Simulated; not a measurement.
U5+, configuration [Rn] 5f1 (the NIST ground configuration). Method: scalar-relativistic Kohn-Sham, r2SCAN, spin-unpolarised, spherical densities, finite nucleus; meta-GGA in the generalised Kohn-Sham scheme; Fermi nuclear charge, rms radius 5.8571 fm; computed with a radial shooting solver on a logarithmic mesh with Libxc functionals.

Local quantities along the radius. ELF = 1/(1 + alpha^2) is the electron localisation function; alpha = (tau - tau_W)/tau_unif compares the Pauli kinetic energy density with that of the uniform gas; r v_xc is r times the local exchange-correlation potential (hartree bohr, multiplicative part alone). tau is taken from the large components.

r (bohr)     ELF    alpha    r v_xc
0.0009786  1.000  0.02089   -0.1794
0.001305   0.999  0.02402   -0.2104
0.001755   0.999  0.02886   -0.2501
0.002341   0.999  0.03627   -0.2970
0.003122   0.998  0.04851   -0.3520
0.004197   0.995  0.07101   -0.4164
0.005598   0.987   0.1137   -0.4859
0.007466   0.960   0.2040   -0.5624
0.01004    0.852   0.4175   -0.6334
0.01339    0.576   0.8572   -0.5861
0.018      0.347    1.373   -0.6083
0.02401    0.412    1.195   -0.7173
0.03202    0.655   0.7259   -0.9493
0.04305    0.740   0.5920    -1.072
0.05742    0.543   0.9181    -1.056
0.07659    0.350    1.362   -0.9800
0.103      0.595   0.8257    -1.395
0.1373     0.689   0.6725    -1.514
0.1846     0.342    1.387    -1.278
0.2463     0.492    1.015    -1.594
0.3285     0.717   0.6277    -1.852
0.4416     0.437    1.135    -1.461
0.589      0.405    1.211    -1.427
0.7919     0.648   0.7372    -1.550
1.056      0.391    1.248    -1.292
1.409      0.512   0.9770    -1.320
1.894      0.728   0.6106    -1.216
2.526      0.461    1.081   -0.6302
3.369      0.038    5.018   -0.1466
4.53       0.000    69.50  -0.07226

On this mesh the ELF has minima near r = 0.021, 0.077, 0.21, 0.51, 1.2 bohr, which separate the shells, and maxima near 0.043 (0.74), 0.12 (0.70), 0.33 (0.72), 0.79 (0.65), 1.9 (0.73).

Self-consistent cycle (total energy in hartree, residual of the potential): 1: -27916.41035, 3e+01; 2: -27949.68676, 1e+01; 3: -27960.22223, 1e+00; 4: -27960.39357, 8e-01; 5: -27960.42974, 1e-01; 6: -27960.45203, 1e-02; 7: -27960.45238, 1e-03; 8: -27960.45241, 1e-04; 9: -27960.45242, 1e-05; 10: -27960.45242, 9e-06; 11: -27960.45242, 5e-06.

Timing: the calculation behind this needed 0.14 s of wall time on one thread (processor not recorded).
